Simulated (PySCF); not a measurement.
## Finite-field polarisability of Ge⁻ (germanium, charge -1)

[Ar] 3d10 4s2 4p3, high-spin 4S determinant. All numbers are calculated (PySCF 2.14, no relativity, point nucleus, in def2-TZVPPD). Frozen: [Ar] 3d10. Energy changes in a uniform field (μhartree):

```
axis  F (au)        HF       MP2      CCSD   CCSD(T)
   x  0.0017  -104.954  -101.219  -101.514  -101.232
   x  0.0034  -419.646  -404.701  -405.878  -404.750
```

**Question.** Derive α along x at CCSD(T) from the two fields.

**Answer.** With ΔE = −αF²/2 − γF⁴/24, α = −(16 ΔE(F) − ΔE(2F))/(6F²) = 70.07 bohr³.

**Question.** And the mean polarisability at each level?

**Answer.** HF 72.64, MP2 70.06, CCSD 70.26, CCSD(T) 70.07 bohr³.

The polarisability of an anion needs two sets of diffuse s and p functions; this basis lacks them, so these values show the method and not the converged property.
